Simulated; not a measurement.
Reactions of ClH7OSi3, SMILES `O[SiH2][SiH2][SiH2]Cl`.

Isolated molecules relaxed with PBE0-D4/def2-TZVP; ΔE leaves out vibrations. CCSD(T)/CBS adds triple-zeta CCSD(T) − MP2 to the extrapolated MP2 energy (def2 sets, frozen cores). This one scheme is used for every species. One conformer a species, not always the lowest.

| reaction | CCSD(T)/CBS(def2) (kcal/mol) |
| --- | --- |
| `O[SiH2][SiH2][SiH2]Cl` + `OBS` → `OB(S)[SiH2]Cl` + `O[SiH2][SiH3]` | ? |
| `O[SiH2][SiH2][SiH2]Cl` + ethanol → `CCO[SiH2]Cl` + `O[SiH2][SiH3]` | -24.6 |
| `O[SiH2][SiH2][SiH2]Cl` + `CNC=O` → `CNC(=O)[SiH2]Cl` + `O[SiH2][SiH3]` | ? |
| `O[SiH2][SiH2][SiH2]Cl` + H₂S → `O[SiH2][SiH2]S` + `[SiH3]Cl` | -12.6 |
| `O[SiH2][SiH2][SiH2]Cl` + H–F → `F[SiH2][SiH2]Cl` + silanol | -27.5 |
| `O[SiH2][SiH2][SiH2]Cl` + `O=CCO` → `O=CC(O)[SiH2]O` + `[SiH3][SiH2]Cl` | -0.6 |

Task: Fill in the missing values. (Estimate.)

Result: the program gave: `O[SiH2][SiH2][SiH2]Cl` + `OBS` → `OB(S)[SiH2]Cl` + `O[SiH2][SiH3]`: +6.3 kcal/mol; `O[SiH2][SiH2][SiH2]Cl` + `CNC=O` → `CNC(=O)[SiH2]Cl` + `O[SiH2][SiH3]`: +2.4 kcal/mol.

Largest T1 diagnostic: 0.015, for `CNC=O`.

Wall times of runs on species here: PBE0-D4/def2-TZVP vibrational analysis (12 runs), 1.2 s to 5.1 min each. They ran on 2 to 4 threads of various AMD EPYC and Arm Neoverse processors (where recorded). Some shared hosts; development build.
